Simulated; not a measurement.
A set of 12 reactions (group exchange), with CCSD(T)/CBS values in kJ/mol:

```tsv
reaction	ΔE
`[GeH3][SeH]` + `[Cl][AlH][Cl]` → `[Cl][Al]([Cl])[SeH]` + GeH₄	-65.5
`CBCSC` + `[SiH3]BCl` → `CBB([SiH3])Cl` + `CSC`	14.7
`S[SiH2][SiH2]CCl` + `C=CC` → `C/C=C/CCl` + `[SiH3][SiH2]S`	13.4
`[GeH3][C]#[C][GeH3]` + `C[O][AlH2]` → `C[O][AlH][GeH3]` + `C#[C][GeH3]`	-13.9
`[CH3][Ge]([CH3])([Cl])[SeH]` + GeH₄ → `[GeH3][SeH]` + `[CH3][GeH]([CH3])[Cl]`	15.1
`C/N=C\[SiH3]` + `NC(N)=CO` → `NC(N)=C[SiH3]` + `C/N=C/O`	-118.3
`N#[C][Ge]([C]#N)([C]#N)[C]#N` + SiH₄ → `N#C[SiH3]` + `N#[C][GeH]([C]#N)[C]#N`	-56.1
`FC1N=C1[TeH]` + `C[SiH2]F` → `F[SiH2]C[TeH]` + `FC1C=N1`	23.4
`C#[C][SnH2][CH3]` + `FC1C=N1` → `CC1(F)C=N1` + `C#[C][SnH3]`	11.5
`OC(=S)[TeH]` + `C[SiH2]O` → `O[SiH2]C[TeH]` + `OC=S`	-3.9
`[SiH3]O[Si]O[SiH3]` + `CO[SiH](O)Cl` → `CO[Si](O)([SiH3])Cl` + `O[Si]O[SiH3]`	100.0
`C/C=C(\F)[SeH]` + `[Cl][GeH3]` → `[Cl][GeH2][SeH]` + `C/C=C\F`	-100.0
```

Computed with an electronic-structure code on PBE0-D4/def2-TZVP structures; ΔE is electronic, products minus reactants. CBS: MP2 limit from def2 TZ/QZ plus the TZ coupled-cluster correction, frozen cores. This one scheme is used for every species. Double bonds are as drawn, so ΔE can hold a change between cis and trans. Functionals use def2-TZVPP. B3LYP here is the variant with VWN-RPA as its local correlation; programs differ in this. def2 core potentials past Kr. For Ge, Se, Sn, Te outer-core shells are correlated without core-valence functions, which leaves a few kJ/mol of doubt a bond. Scalar relativity is left out up to krypton. Each species was taken in one conformer, which may not be the lowest.

(1) Give the mean, mean absolute and largest difference (level minus CCSD(T)/CBS, kJ/mol) for: r2SCAN-D4, PBE0-D4, B3LYP-D4, ωB97X-V, ωB97M-V, PBE, r2SCAN, PBE0, B3LYP, MP2/def2-TZVPP, SCS-MP2/def2-TZVPP, CCSD(T)/def2-TZVPP, MP2/def2-QZVPP, CCSD/CBS(def2). (An estimate is asked.)

The largest T1 diagnostic in the set is 0.018, for `OC=S` (customary mark 0.02).

CCSD(T)/CBS is a level of theory with its own doubt, and the functionals carry their triple-zeta basis error, so these figures describe this set and don't rank the functionals.

## Answers

(1) The program gave:
```json
{"level": "r2SCAN-D4", "mean": "-1.1", "mean absolute": "6.4", "largest": "-15.6"}
{"level": "PBE0-D4", "mean": "-3.2", "mean absolute": "5.9", "largest": "-18.9"}
{"level": "B3LYP-D4", "mean": "0.1", "mean absolute": "3.9", "largest": "10.4"}
{"level": "ωB97X-V", "mean": "-1.1", "mean absolute": "3.6", "largest": "-9.4"}
{"level": "ωB97M-V", "mean": "-0.6", "mean absolute": "2.4", "largest": "-7.7"}
{"level": "PBE", "mean": "-2.2", "mean absolute": "8.9", "largest": "-26.0"}
{"level": "r2SCAN", "mean": "-1.1", "mean absolute": "6.4", "largest": "-15.5"}
{"level": "PBE0", "mean": "-3.3", "mean absolute": "6.7", "largest": "-15.9"}
{"level": "B3LYP", "mean": "0.1", "mean absolute": "5.5", "largest": "14.0"}
{"level": "MP2/def2-TZVPP", "mean": "2.9", "mean absolute": "5.5", "largest": "-12.6"}
{"level": "SCS-MP2/def2-TZVPP", "mean": "3.5", "mean absolute": "5.5", "largest": "14.8"}
{"level": "CCSD(T)/def2-TZVPP", "mean": "1.2", "mean absolute": "2.7", "largest": "7.7"}
{"level": "MP2/def2-QZVPP", "mean": "2.4", "mean absolute": "4.6", "largest": "-11.0"}
{"level": "CCSD/CBS(def2)", "mean": "-0.6", "mean absolute": "1.6", "largest": "4.5"}
```

Wall-clock times of runs on species here (4 to 14 atoms): PBE0-D4/def2-TZVPP single point (45 runs), 0.45 to 19 s each on 2 to 4 threads, plus one NVIDIA H100 GPU for 2 of the runs; r2SCAN-D4/def2-TZVPP single point (45 runs), 1.2 to 22 s each on 2 to 4 threads, plus one NVIDIA H100 GPU for 2 of the runs; wB97X-V/def2-TZVPP single point (45 runs), 1.9 to 41 s each on 2 to 4 threads, plus one NVIDIA H100 GPU for 2 of the runs; MP2/def2-QZVPP single point (35 runs), 3.5 to 49 s each on 2 to 4 threads, plus one NVIDIA H100 GPU for 4 of the runs; PBE0-D4/def2-TZVP relaxation (45 runs), 2 s to 1.7 min each on 2 to 4 threads, plus one NVIDIA H100 GPU for 4 of the runs; PBE0-D4/def2-TZVP vibrational analysis (33 runs), 9 s to 3.9 min each on 2 to 4 threads, plus one NVIDIA H100 GPU for one of the runs. They ran on various AMD EPYC, Arm Neoverse and Intel Xeon processors (where recorded). Some hosts and some GPUs were shared, so the times are rough. The program was a development build.
